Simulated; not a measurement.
Program: an electronic-structure code.

input.yaml

```yaml
crystal:
  lattice:
    - [0.0, 5.43, 5.43]
    - [5.43, 0.0, 5.43]
    - [5.43, 5.43, 0.0]
  atoms:
    - { symbol: Si, position: [0.00410383, 0.00394426, -0.01245167] }
    - { symbol: Si, position: [0.12841462, 0.12811672, 0.12145883] }
    - { symbol: Si, position: [0.0042334, 0.00394792, 0.50378932] }
    - { symbol: Si, position: [0.12487612, 0.12485222, 0.62491256] }
    - { symbol: Si, position: [-0.00425857, 0.5012831, 0.00112554] }
    - { symbol: Si, position: [0.12831823, 0.62151408, 0.12148598] }
    - { symbol: Si, position: [0.00414354, 0.48752174, 0.50385925] }
    - { symbol: Si, position: [0.12842643, 0.62155512, 0.62794172] }
    - { symbol: Si, position: [0.5015607, -0.00459809, 0.00113295] }
    - { symbol: Si, position: [0.62165324, 0.12808555, 0.12151397] }
    - { symbol: Si, position: [0.48757783, 0.0039774, 0.50385254] }
    - { symbol: Si, position: [0.62175793, 0.12813103, 0.62794447] }
    - { symbol: Si, position: [0.50149267, 0.50126914, 0.00112331] }
    - { symbol: Si, position: [0.62513623, 0.62479131, 0.12456755] }
    - { symbol: Si, position: [0.50157662, 0.50130616, 0.49518424] }
    - { symbol: Si, position: [0.62170448, 0.6215934, 0.62792639] }
    - { symbol: Ti, position: [0.87496769, 0.87484853, 0.37481294] }
basis:
  ecutwfc: 420.0
kpoints:
  mp_grid: { grid: [2, 2, 2] }
hamiltonian:
  xc: pbe
  dispersion: d3bj
  pseudopotentials: { kind: paw, paw: { folder: soft_1 } }
scf:
  occupations: { method: gaussian, width: 0.05 }
  lower_state_search: "off"
  max_iter: 81
neb:
  images: 5
  f_tol: 0.05
  initial_path: linear
  max_iterations: 8
  spring: 1.0
  final_atoms:
    - { symbol: Si, position_ang: [-0.00037605, -0.00016821, -0.00014389] }
    - { symbol: Si, position_ang: [0.1231746, 0.12334892, 0.12336866] }
    - { symbol: Si, position_ang: [0.00308593, 0.00316929, 0.49651533] }
    - { symbol: Si, position_ang: [0.12328531, 0.1234266, 0.62928264] }
    - { symbol: Si, position_ang: [0.00309339, 0.49649381, 0.00318294] }
    - { symbol: Si, position_ang: [0.12329006, 0.62925817, 0.12344631] }
    - { symbol: Si, position_ang: [0.0033569, 0.49658574, 0.49660764] }
    - { symbol: Si, position_ang: [0.13726717, 0.62077687, 0.62079211] }
    - { symbol: Si, position_ang: [0.49630841, 0.00322381, 0.00322999] }
    - { symbol: Si, position_ang: [0.62904757, 0.12346515, 0.12348012] }
    - { symbol: Si, position_ang: [0.49644212, 0.00344595, 0.49665669] }
    - { symbol: Si, position_ang: [0.62068024, 0.13737378, 0.62082257] }
    - { symbol: Si, position_ang: [0.49644857, 0.49664122, 0.00345357] }
    - { symbol: Si, position_ang: [0.62068631, 0.62081343, 0.13738099] }
    - { symbol: Si, position_ang: [0.49996989, 0.50006895, 0.50007441] }
    - { symbol: Si, position_ang: [0.62085505, 0.62091228, 0.62091737] }
    - { symbol: Ti, position_ang: [0.74983578, 0.74997761, 0.74999029] }
  order_check: true
```

Run as:

```bash
$ dft run input.yaml --threads 1 --pin off --max-ram 3072MiB --backend cpu --events-out ev --progress --plain --runs-dir out
```

What does the program answer?

The program refused the input.

```
Error: 17 input errors — fix all and re-run
  1. invalid value for `neb.final_atoms`: atom 0 takes position alone, and under basis.gaussian position_ang alone
  2. invalid value for `neb.final_atoms`: atom 1 takes position alone, and under basis.gaussian position_ang alone
  3. invalid value for `neb.final_atoms`: atom 2 takes position alone, and under basis.gaussian position_ang alone
  4. invalid value for `neb.final_atoms`: atom 3 takes position alone, and under basis.gaussian position_ang alone
  5. invalid value for `neb.final_atoms`: atom 4 takes position alone, and under basis.gaussian position_ang alone
  6. invalid value for `neb.final_atoms`: atom 5 takes position alone, and under basis.gaussian position_ang alone
  7. invalid value for `neb.final_atoms`: atom 6 takes position alone, and under basis.gaussian position_ang alone
[...]
 15. invalid value for `neb.final_atoms`: atom 14 takes position alone, and under basis.gaussian position_ang alone
 16. invalid value for `neb.final_atoms`: atom 15 takes position alone, and under basis.gaussian position_ang alone
 17. invalid value for `neb.final_atoms`: atom 16 takes position alone, and under basis.gaussian position_ang alone
```

Time and hardware: the PBE-D3(BJ) path search behind this (17 atoms in its input) lasted 0.02 s of wall time on one thread of Arm Neoverse V1. The host was shared, and the program was a development build.
